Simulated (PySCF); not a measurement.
## GePH5O5

The system: GePH5O5, a molecule drawn to mimic a surface site (built as: Ge site whose three back bonds go to H, H, OP(=O)(OH)2; end group OH); neutral, singlet. The structure, one conformer, was relaxed in the gas phase by PBE0-D3(BJ)/def2-SVP. No frequency run checks that it is a minimum.

SMILES: O=P(O)(O)[O][GeH2][OH]

Coordinates in Å:
```
Ge1     1.804    0.489   -0.242
O2      0.035    0.764   -0.660
P3     -1.076   -0.107    0.071
O4     -0.548   -1.086    1.057
O5     -2.097    0.950    0.718
O6     -1.906   -0.748   -1.135
O7      2.000   -1.241   -0.055
H8      2.575    0.960   -1.473
H9      2.036    1.292    1.045
H10    -2.101    0.855    1.679
H11    -1.806   -0.246   -1.953
H12     1.256   -1.564    0.493
```

Shieldings: GIAO PBE0/pcSseg-1. Shifts are against computed references at the same level: H TMS (σ 31.27 ppm). Core levels by delta-SCF with SCAN, pcX-2 on the ionised atom and pcseg-1 elsewhere, spin-free X2C (2p3/2 is the spin-free 2p value less a third of a first-order spin-orbit splitting); from the vacuum level, for chosen atoms.

Give the NMR and core-level values of the distinct atoms.


| atoms | bonded to | σ (ppm) | δ (ppm) | core level (eV) |
| --- | --- | --- | --- | --- |
| Ge1 | 2 O + 2 H | 1321.4 | - | - |
| O2 | 1 Ge + 1 P | 199.2 | - | 1s 538.64 |
| P3 | 4 O | 310.5 | - | 2p3/2 140.40 |
| O4 | 1 P | 175.3 | - | 1s 537.39 |
| O5 | 1 P + 1 H | 216.7 | - | 1s 539.92 |
| O6 | 1 P + 1 H | 224.7 | - | - |
| O7 | 1 Ge + 1 H | 270.0 | - | 1s 538.04 |
| H8 | 1 Ge | 25.94 | 5.33 | - |
| H9 | 1 Ge | 25.46 | 5.80 | - |
| H10 | 1 O | 27.79 | 3.48 | - |
| H11 | 1 O | 27.87 | 3.39 | - |
| H12 | 1 O | 26.64 | 4.63 | - |

Values are those of this one static structure; atoms that internal rotation interchanges would show their mean in an NMR spectrum.

Which of O2, O4, O5, O7 holds its core electrons tightest, and by how much against the loosest?

O5 (bonded to 1 P + 1 H), by 2.53 eV over O4 (bonded to 1 P).

By CAM-B3LYP/def2-SVPD (TDDFT singlets, Tamm-Dancoff triplets), where does absorption start?

The lowest singlet lies at 7.62 eV (f 0.003), the strongest of the first 6 at 8.34 eV (f 0.052), the lowest triplet at 7.14 eV.

Shieldings and excitations lack spin-orbit coupling, which matters at and next to atoms heavier than Zn.

Timing: 3 timed runs behind this (inputs of 12 atoms) took 26 s to 6.5 min of wall time each, on one thread of Arm Neoverse V1. Among them: PBE0/pcSseg-1 NMR shielding, 26 s; TDDFT CAM-B3LYP/def2-SVPD, 6.5 min. This isn't a like-for-like benchmark. The hosts were shared with other jobs, which can slow a run.
